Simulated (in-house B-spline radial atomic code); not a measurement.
# RPA and G0W0 on BHandHLYP: Mt3+

Configuration [Rn] 5f14 6d5 7s1, highest spin, mean-field start BHandHLYP. Computed with an all-electron radial atomic-structure program (B-spline basis): all electrons, scalar-relativistic (spin-free one-electron X2C), finite nucleus, each spin shell either full or empty, empty states to l = 9 with an (l + 1/2)⁻⁴ tail; G0W0 by contour deformation at full frequency.

The configuration is carried over from the isoelectronic series.

Without the two-electron picture change, the correlation of inner shells comes somewhat too large for so heavy an element.

RPA overbinds a lone outer s electron by self-correlation, and G0W0 tends to as well.

Command:
```bash
python run_gw.py task.json out
```
Settings (radii: box in bohr, nucleus in fm):
```
Z                        109
electrons                106
configuration            [Rn] 5f14 6d5 7s1
hamiltonian              x2c
method                   bhandhlyp
lmax                     9
rms_radius               6.01962
spin_polarised           True
box_radius               14.14
intervals                67
ion_configuration        [Rn] 5f14 6d5
```

Time taken, with all properties: 24 s on 1 thread of Arm Neoverse V1, with other jobs on the host.

Energies (hartree):

| term | value |
| --- | --- |
| mean-field total | -43680.57748 |
| Hartree-Fock functional on these orbitals | -43669.19733 |
| direct second order | -11.29 |
| second-order exchange | 2.7389 |
| SOSEX correction | 2.6085 |

Q: What is the RPA correlation energy, and what remains with SOSEX?

A: RPA gives -10.054 hartree (-2.58 eV per electron); RPA + SOSEX gives -7.446, and the second-order doubles -8.551 hartree (no singles). RPA lacks exchange-type terms and so overcorrelates at short range.

Quasi-particle levels (eV):

```json
{"level": "7s up", "occupied": "yes", "mean field": "-37.72", "Σx - vxc": "-1.93", "Σc": "?", "QP weight": "?", "G0W0": "?"}
{"level": "6d up", "occupied": "yes", "mean field": "-40.29", "Σx - vxc": "-3.11", "Σc": "-0.45", "QP weight": "0.956", "G0W0": "-43.85"}
{"level": "6p down", "occupied": "yes", "mean field": "-87.09", "Σx - vxc": "-3.63", "Σc": "0.02", "QP weight": "0.938", "G0W0": "-90.70"}
{"level": "5f down", "occupied": "yes", "mean field": "-88.94", "Σx - vxc": "-6.52", "Σc": "2.95", "QP weight": "0.922", "G0W0": "-92.52"}
{"level": "7s down", "occupied": "no", "mean field": "-30.25", "Σx - vxc": "4.95", "Σc": "-2.66", "QP weight": "0.963", "G0W0": "-27.960"}
```

G0W0 = mean field + (Σx - vxc) + Σc, with Σc (partial-wave tail included) taken at the quasi-particle energy. Only the outer levels were computed.

Q: Where does G0W0 put 7s up?

A: At -41.08 eV, with Σc = -1.43 eV and a quasi-particle weight of 0.968.

Q: What does it cost to remove one electron (to [Rn] 5f14 6d5) by differences of total energies, each species on its own start (correlation terms add to the Hartree-Fock functional)?

A: BHandHLYP 39.87 eV, Hartree-Fock functional 39.24 eV, + RPA 40.82 eV, + RPA + SOSEX 40.29 eV, + second order 41.23 eV.
